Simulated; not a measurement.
Consider the ligand exchange at the Sb–F bond: `[F][SbH][SiH3]` + `CCO` → `CC[O][SbH][SiH3]` + H–F.

Computed with an electronic-structure code on PBE0-D4/def2-TZVP structures; ΔE is electronic, products minus reactants. CCSD(T)/CBS is the MP2 limit (def2-TZVPP, def2-QZVPP) plus CCSD(T) − MP2 in def2-TZVPP, frozen cores. This one scheme is used for every species. Functionals use def2-TZVPP. B3LYP here is the variant with VWN-RPA as its local correlation; programs differ in this. def2 core potentials past Kr. For Sb outer-core shells are correlated without core-valence functions, which leaves a few kJ/mol of doubt a bond. Each species was taken in one conformer, which may not be the lowest.

| level | ΔE (kcal/mol) | difference from CCSD(T)/CBS |
| --- | --- | --- |
| PBE-D4 | 7.5 | 2.3 |
| r2SCAN-D4 | 8.1 | 2.9 |
| PBE0-D4 | 7.1 | 1.9 |
| B3LYP-D4 | 7.6 | 2.4 |
| ωB97X-V | 8.5 | 3.3 |
| ωB97M-V | 8.1 | 2.9 |
| B2PLYP | 7.7 | 2.5 |
| PBE | 9.3 | 4.1 |
| r2SCAN | 8.7 | 3.5 |
| PBE0 | 8.7 | 3.5 |
| B3LYP | 10.4 | 5.2 |
| HF/def2-TZVPP | 11.0 | 5.8 |
| MP2/def2-TZVPP | 2.7 | -2.5 |
| SCS-MP2/def2-TZVPP | 4.6 | -0.6 |
| CCSD/def2-TZVPP | 5.6 | 0.4 |
| CCSD(T)/def2-TZVPP | 4.6 | -0.6 |
| HF/def2-QZVPP | 11.6 | 6.4 |
| MP2/def2-QZVPP | 3.2 | -2.0 |
| SCS-MP2/def2-QZVPP | 5.2 | 0.0 |
| HF/CBS(def2) | 11.6 | 6.4 |
| MP2/CBS(def2) | 3.3 | -1.9 |
| CCSD/CBS(def2) | 6.2 | 1.0 |
| CCSD(T)/CBS | 5.2 | 0 |

Largest T1 diagnostic among the species: 0.014.

The D4 term adds −2.8 kcal/mol with B3LYP and −1.6 kcal/mol with PBE0; it sums over pairs of atoms, weighted by their polarisabilities, and B3LYP, whose exchange is more repulsive, gets the larger term. In def2-TZVPP, CCSD(T) changes the Hartree–Fock value by −6.4 kcal/mol (the triples alone add −1.0 kcal/mol) and MP2 changes it by −8.3 kcal/mol.

CCSD(T)/CBS has its own doubt, a few kJ/mol and more with outer-core shells, so smaller differences from it don't rank the levels.

Wall-clock times of runs on species here (2 to 14 atoms): CCSD(T)/def2-QZVPP single point, 0.75 s on 2 threads; r2SCAN-D4/def2-TZVPP single point (4 runs), 0.5 to 3.2 s each on 2 to 4 threads, plus one NVIDIA H100 GPU for one of the runs; wB97M-V/def2-TZVPP single point (4 runs), 0.55 to 7 s each on 2 to 4 threads, plus one NVIDIA H100 GPU for one of the runs; PBE0-D4/def2-TZVP vibrational analysis (3 runs), 1.2 to 63 s each on 2 to 4 threads. They ran on AMD EPYC 7R13 or Arm Neoverse V2 (where recorded). Some hosts and some GPUs were shared, and the program was a development build.
